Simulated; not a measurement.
Task: Coulomb parameter of the 5d shell of the tantalum ion Ta2+ in the model configuration [Xe] 4f14 5d2 6p1, as a second difference U = [E(n + 1) + E(n - 1) - 2 E(n)] / (1)^2 with all orbitals relaxed. "Bare": the charge of the atom changes with n. "Screened": the 6p shell takes up the change at fixed total charge, which measures U(5d,5d) + U(6p,6p) - 2 U(5d,6p). All-electron calculation, scalar-relativistic Kohn-Sham, BLYP, spin-unpolarised, spherical densities, finite nucleus; Fermi nuclear charge, rms radius 5.3507 fm. Program: a radial shooting solver on a logarithmic mesh with Libxc functionals. Estimate both.

Result: U(bare) = 10.476 eV, U(screened by 6p) = 1.729 eV, against the Slater integral F0(5d,5d) = 12.925 eV with frozen orbitals.

Run times: 5 timed runs behind this took 0.11 to 0.12 s of wall time each (median 0.12 s), on one thread (processor not recorded).
